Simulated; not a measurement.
Gas-phase electronic energies from the program, PBE0-D4/def2-TZVP geometries. CCSD(T)/CBS adds triple-zeta CCSD(T) − MP2 to the extrapolated MP2 energy (def2 sets, frozen cores). This one scheme is used for every species, atoms too. DFT in def2-TZVPP. B3LYP here is the variant with VWN-RPA as its local correlation; programs differ in this. Open shells (•) are unrestricted, without spin–orbit coupling. Spin–orbit coupling would lower the free atoms: a little for C, O, Si.

Reaction (atomization): `[SiH3][SiH]1OC[SiH2]1` → C• + 8 H• + O• + 3 Si•

`[SiH3][SiH]1OC[SiH2]1`:

Cartesian coordinates in Å:
```
Si 1.602 1.217 -1.421
Si -0.464 0.447 -0.630
O -0.777 0.915 0.953
C -0.939 -0.296 1.723
Si -0.650 -1.643 0.374
H 1.826 0.662 -2.785
H 2.698 0.752 -0.531
H 1.644 2.703 -1.499
H -1.541 0.889 -1.564
H -1.939 -0.318 2.165
H -0.208 -0.313 2.537
H -1.812 -2.532 0.103
H 0.561 -2.483 0.576
```

(1) What is ΔE at CCSD(T)/CBS? (An estimate is asked.)

(2) What do these levels give: BLYP-D4, B3LYP-D4, B2PLYP, B3LYP, CCSD/def2-SVP, CCSD(T)/def2-SVP, MP2/def2-TZVPP, SCS-MP2/def2-TZVPP, HF/def2-QZVPP, MP2/def2-QZVPP, HF/CBS(def2), MP2/CBS(def2)? (Estimate.)

(3) What do rigid-rotor, harmonic-oscillator terms from PBE0-D4/def2-TZVP frequencies (298.15 K, 1 bar) make of the CCSD(T)/CBS value? (An estimate is asked.)

Largest T1 diagnostic among the species: 0.014.

Results:

(1) The calculation gave: +4288.9 kJ/mol.

(2) The calculation gave: BLYP-D4 4243.9, B3LYP-D4 4274.0, B2PLYP 4215.8, B3LYP 4221.4, CCSD/def2-SVP 3941.3, CCSD(T)/def2-SVP 3981.9, MP2/def2-TZVPP 4185.1, SCS-MP2/def2-TZVPP 4202.6, HF/def2-QZVPP 3157.4, MP2/def2-QZVPP 4256.2, HF/CBS(def2) 3158.7, MP2/CBS(def2) 4304.2 kJ/mol.

(3) The calculation gave: ΔZPE = -216.1 kJ/mol, ΔH = +4128.6 kJ/mol, ΔS = 1364 J/(mol·K), ΔG = +3721.9 kJ/mol. Open shells count their whole term as degenerate.

The D4 term adds +52.6 kJ/mol with B3LYP and +27.8 kJ/mol with PBE0; it sums over pairs of atoms, weighted by their polarisabilities, and B3LYP, whose exchange is more repulsive, gets the larger term. From r2SCAN to r2SCAN0 (25 % exact exchange), in def2-TZVPP and without D4, ΔE moves by −52.8 kJ/mol: exact exchange takes away binding that semilocal exchange gives to molecules.

For atomizations the MP2-based limit and the directly extrapolated one differ by several kJ/mol either way, and by 10 to 25 for some Ge, Se and Sn compounds, so smaller differences from it don't rank the levels.

Wall-clock times of runs on species here (13 atoms): BLYP-D4/def2-TZVPP single point, 1.7 s; CCSD(T)/def2-SVP single point, 3.3 s; B3LYP-D4/def2-TZVPP single point, 8 s; MP2/def2-QZVPP single point, 34 s; PBE0-D4/def2-TZVP vibrational analysis, 2.5 min; CCSD(T)/def2-TZVPP single point, 4.7 min. They ran on 4 threads of Arm Neoverse V1 (where recorded). Some hosts were shared, and the program was a development build.
